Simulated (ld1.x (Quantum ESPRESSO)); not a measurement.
**revPBE RRKJ dataset for Pb, fully relativistic all-electron reference.**

```
Element                 : Pb
Generator               : ld1.x (Quantum ESPRESSO) 7.5
Type                    : norm-conserving RRKJ (Kleinman–Bylander form)
Functional              : revPBE
Relativity              : fully relativistic
Frozen core             : [Kr] 4d10 4f14 5s2
Valence charge          : 20
Reference configuration : 5p6 5d10 6s2 6p2
Partial waves           : 6s (bound): rc 1.80 bohr; 5d (bound): rc 1.70 bohr; 5p (bound): rc 1.05 bohr
Local potential         : the p channel
Core correction         : none
rho0                    : 0.01
```

Open shells are filled in proportion to 2j + 1 (rel_dist='average').

Occupied shells without a wave of their own: 6p. They enter only through the test configuration that unscreens the potential.

Results:

| Quantity | Value |
| --- | --- |
| Cutoffs needed | 160 Ry and 260 Ry (the cutoffs (Ry, on a coarse ladder) from which the occupation-weighted sum of valence levels, in a spherical-Bessel basis at the reference potential, stays within 10 and 1 mRy of its value at 400 Ry) |
| Ghost test | ghost state, extra bound levels that the all-electron valence spectrum of the same l lacks: s at -14.3 eV; a true bound ghost makes a file unfit for plane-wave use (spherical-Bessel basis up to 400 Ry, 20 bohr box) |
| Configuration tests | 3 of 7 tests not solved or not reliable; not counted: 5p6 5d10 6s1 6p0 (solver errors, printed error -5.5 eV); 5p6 5d9 6s2 6p3 (solver errors, printed error -3724 eV); 5p5 5d10 6s2 6p2 (solver errors, printed error -46.6 eV) |

Note: ghost state, extra bound levels that the all-electron valence spectrum of the same l lacks: s at -14.3 eV. A true bound ghost makes a file unfit for plane-wave use. The potential misses its own reference levels by up to 15.7 eV, so it is not fit for use.

Generation and tests took about 5.7 s on one core of a shared server CPU.
